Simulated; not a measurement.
The aim was a calculation of oxirane (C2H4O), singlet, at a GFN2-xTB geometry with HF/6-311G**.

Here is a job for the program.
Input:
```yaml
crystal:
  periodic: [false, false, false]
  atoms:
    - {symbol: C, position_ang: [-0.00144414, 0.73000800, -0.35995311]}
    - {symbol: O, position_ang: [-0.00748305, 0.00189188, 0.82965293]}
    - {symbol: C, position_ang: [0.00790651, -0.73164183, -0.35653572]}
    - {symbol: H, position_ang: [0.91359944, 1.26850639, -0.57927564]}
    - {symbol: H, position_ang: [-0.91922625, 1.25674262, -0.59577996]}
    - {symbol: H, position_ang: [-0.90305435, -1.27117243, -0.58986961]}
    - {symbol: H, position_ang: [0.92977134, -1.25940866, -0.57336529]}
basis:
  gaussian:
    orbitals: 6-311G__.json
hamiltonian:
  xc: hf
magnetization: {spin_polarized: true, initial_magnetization: 2}
```
The basis file holds 6-311G** in the JSON format of the Basis Set Exchange.

It wrote (shortened):

```
Functional definition: HF
739 factors; their error is unknown
mean field evaluation 1: about -4150.3935 eV, gradient 1.5e1 eV
mean field evaluation 2: about -4152.1217 eV, gradient 5.4e0 eV
mean field evaluation 4: about -4152.6057 eV, gradient 1.2e0 eV
mean field evaluation 8: about -4152.7236 eV, gradient 6.5e-1 eV
mean field evaluation 16: about -4152.8813 eV, gradient 3.3e-4 eV
mean field evaluation 32: about -4152.8799 eV, gradient 6.6e-2 eV
mean field evaluation 64: about -4152.6033 eV, gradient 2.5e0 eV
mean field evaluation 96: about -4151.1537 eV, gradient 6.8e-1 eV
mean field evaluation 128: about -4152.6770 eV, gradient 2.6e-3 eV
mean field evaluation 160: about -4151.7584 eV, gradient 4.1e0 eV
mean field evaluation 192: about -4152.6061 eV, gradient 1.2e0 eV
mean field -4152.88133159 eV, -152.6155740119 hartree, gradient 5.9e-6 eV, S^2 2.013269; 4 other end points of the search recorded, 0 dependent functions left out
reference -4152.88133159 eV, -152.6155740119 hartree; 13, 11 occupied and 65, 67 virtual orbitals, 739 factors
Total energy: -4152.88133159 eV, -152.6155740119 hartree
```

Question: Diagnose this run.

Answer: 2 unpaired electrons were typed, another state of the same parity. The run ends without an error, but with the wrong result: -152.61557 Eh against -152.90728 Eh for the correct input (183.0 kcal/mol). Signs: <S^2> 2.01 in place of 0.00. Mend: 0.
```diff
   xc: hf
-magnetization: {spin_polarized: true, initial_magnetization: 2}
```
